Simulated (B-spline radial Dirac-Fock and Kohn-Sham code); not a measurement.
# Magnetic form factor of the 5d shell of Pu²²⁺

System: plutonium as Pu²²⁺ in the configuration [Xe] 4f14 5d4.

Input file task.json (cfg lists n, l and occupation; rrms is the nuclear radius in fm):

```json
{"items": [{
  "Z": 94,
  "q": 22,
  "cfg": [[1, 0, 2], [2, 0, 2], [2, 1, 6], [3, 0, 2], [3, 1, 6], [3, 2, 10], [4, 0, 2], [4, 1, 6], [4, 2, 10], [4, 3, 14], [5, 0, 2], [5, 1, 6], [5, 2, 4]],
  "A": 244,
  "rrms": 5.8948,
  "do": ["scatter"],
  "s": [0.0, 0.05, 0.1, 0.15, 0.2, 0.25, 0.3, 0.35, 0.4, 0.45, 0.5, 0.6, 0.7, 0.8, 0.9, 1.0, 1.1, 1.2, 1.4, 1.6, 1.8, 2.0, 2.5, 3.0, 3.5, 4.0, 5.0, 6.0],
  "pz": [0, 0.1, 0.15, 0.21, 0.31, 0.46, 0.67, 0.98, 1.4, 2.1, 3.1, 4.5, 6.6, 9.6, 14.0, 21.0, 30.0, 44.0, 64.0, 94.0, 140.0],
  "hv_scatter": [2000, 5000, 8047.8, 10000, 30000, 100000, 500000, 1000000]
}]}
```

Run with: `python xray_run.py task.json out`

Level of theory: relativistic Hartree-Fock (Dirac-Fock) wave functions, averaged over the configuration; a radial atomic solver. ⟨j_K⟩ is the integral of the 5d radial density with the spherical Bessel function j_K(4πsr), s = sin θ/λ.

| s (Å⁻¹) | ⟨j0⟩ | ⟨j2⟩ | ⟨j4⟩ |
| --- | --- | --- | --- |
| 0 | 1.0000 | 0.0000 | 0.0000 |
| 0.05 | 0.9884 | 0.0046 | 0.0000 |
| 0.1 | 0.9544 | 0.0181 | 0.0001 |
| 0.15 | 0.8999 | 0.0393 | 0.0006 |
| 0.2 | 0.8280 | 0.0665 | 0.0017 |
| 0.25 | 0.7425 | 0.0976 | 0.0039 |
| 0.3 | 0.6479 | 0.1302 | 0.0076 |
| 0.35 | 0.5488 | 0.1619 | 0.0131 |
| 0.4 | 0.4497 | 0.1904 | 0.0205 |
| 0.45 | 0.3545 | 0.2140 | 0.0299 |
| 0.5 | 0.2667 | 0.2313 | 0.0411 |
| 0.6 | 0.1224 | 0.2443 | 0.0670 |
| 0.7 | 0.0268 | 0.2294 | 0.0938 |
| 0.8 | -0.0223 | 0.1931 | 0.1166 |
| 0.9 | -0.0348 | 0.1455 | 0.1310 |
| 1 | -0.0241 | 0.0965 | 0.1350 |
| 1.1 | -0.0026 | 0.0536 | 0.1288 |
| 1.2 | 0.0202 | 0.0212 | 0.1144 |
| 1.4 | 0.0497 | -0.0095 | 0.0728 |
| 1.6 | 0.0514 | -0.0072 | 0.0328 |

Radial moments of the shell: ⟨r²⟩ = 0.6303, ⟨r⁴⟩ = 0.5553, ⟨r⁶⟩ = 0.6301 in powers of bohr.

Values without a named source are computed, but for edge energies of neutral atoms, which are taken from tables.
